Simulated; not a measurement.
Species: Bh2+. Configuration: [Rn] 5f14 6d4 7s1.

Calculated with a radial shooting solver on a logarithmic mesh with Libxc functionals: Dirac Kohn-Sham, Slater X-alpha with alpha = 0.688, spin-unpolarised, spherical densities, point nucleus; open shells are shared between the two j in proportion to 2j + 1.

Energy parts (eV):
| part | energy |
|---|---|
| total | -1139386.39 |
| kinetic | 1574171.95 |
| electron-nucleus | -3106850.49 |
| Hartree | 410414.76 |
| exchange | -17122.61 |

Orbitals (lengths in bohr, moments of r in powers of bohr; r(max) is where P^2 peaks):
| orbital | occ. | eigenvalue (eV) | <r^4> | <1/r> | r(max) | <r> |
|---|---|---|---|---|---|---|
| 1s1/2 | 2 | -170105.2 | 8.197e-08 | 169.6 | 0.005888 | 0.01063 |
| 2s1/2 | 2 | -33827.97 | 0.00001018 | 44.58 | 0.03762 | 0.04375 |
| 2p1/2 | 2 | -32739.01 | 5.513e-06 | 44.28 | 0.02535 | 0.03451 |
| 2p3/2 | 4 | -24322.41 | 0.00001446 | 27.21 | 0.03652 | 0.04706 |
| 3s1/2 | 2 | -8948.674 | 0.0003651 | 15.73 | 0.1077 | 0.1154 |
| 3p1/2 | 2 | -8461.637 | 0.0003008 | 15.57 | 0.09869 | 0.1074 |
| 3p3/2 | 4 | -6446.800 | 0.0006034 | 11.02 | 0.1205 | 0.1297 |
| 3d3/2 | 4 | -5738.908 | 0.0003667 | 10.92 | 0.09139 | 0.1108 |
| 3d5/2 | 6 | -5376.521 | 0.0004400 | 10.19 | 0.09684 | 0.1171 |
| 4s1/2 | 2 | -2494.736 | 0.006953 | 6.704 | 0.2387 | 0.2480 |
| 4p1/2 | 2 | -2267.802 | 0.006830 | 6.567 | 0.2336 | 0.2445 |
| 4p3/2 | 4 | -1704.148 | 0.01252 | 5.012 | 0.2741 | 0.2861 |
| 4d3/2 | 4 | -1365.002 | 0.01208 | 4.845 | 0.2601 | 0.2781 |
| 4d5/2 | 6 | -1270.102 | 0.01404 | 4.584 | 0.2708 | 0.2895 |
| 4f5/2 | 6 | -823.2866 | 0.01202 | 4.364 | 0.2228 | 0.2695 |
| 4f7/2 | 8 | -795.9102 | 0.01290 | 4.266 | 0.2273 | 0.2749 |
| 5s1/2 | 2 | -625.6600 | 0.1052 | 3.077 | 0.4787 | 0.4955 |
| 5p1/2 | 2 | -528.5467 | 0.1182 | 2.954 | 0.4859 | 0.5070 |
| 5p3/2 | 4 | -372.6976 | 0.2191 | 2.348 | 0.5639 | 0.5918 |
| 5d3/2 | 4 | -235.4814 | 0.3086 | 2.137 | 0.5880 | 0.6342 |
| 5d5/2 | 6 | -213.0247 | 0.3652 | 2.028 | 0.6111 | 0.6612 |
| 6s1/2 | 2 | -115.5349 | 2.153 | 1.316 | 0.9744 | 1.051 |
| 6p1/2 | 2 | -83.7097 | 3.127 | 1.193 | 1.038 | 1.143 |
| 5f5/2 | 6 | -55.7577 | 1.135 | 1.598 | 0.6804 | 0.8204 |
| 6p3/2 | 4 | -55.5559 | 7.021 | 0.9347 | 1.244 | 1.393 |
| 5f7/2 | 8 | -51.6496 | 1.279 | 1.554 | 0.6947 | 0.8425 |
| 7s1/2 | 1 | -22.2329 | 79.67 | 0.4941 | 2.306 | 2.578 |
| 6d3/2 | 1.6 | -22.0318 | 29.20 | 0.6701 | 1.570 | 1.910 |
| 6d5/2 | 2.4 | -20.0358 | 37.51 | 0.6260 | 1.665 | 2.033 |

The highest occupied level is 6d5/2 at -20.036 eV. Summed over all electrons, <r^2> = 61.71 bohr^2, which gives a Langevin (diamagnetic) susceptibility term of -48.9 x 10^-6 cm^3/mol. The density falls to 0.001 e/bohr^3 at r = 4.06 bohr. For comparison, the ionisation energy in NIST's Atomic Spectra Database is 26.7 eV (semi-empirical). In exact Kohn-Sham theory the highest level is minus the ionisation energy, but local and semilocal functionals leave it too shallow, through self-interaction and a potential that decays too fast; potentials with the right tail come closer.

Beside tabulated values, note that spin-unpolarised runs miss the spin-polarisation part of the exchange energy of open shells.

The run behind this took 0.31 s of wall time on one thread (processor not recorded).
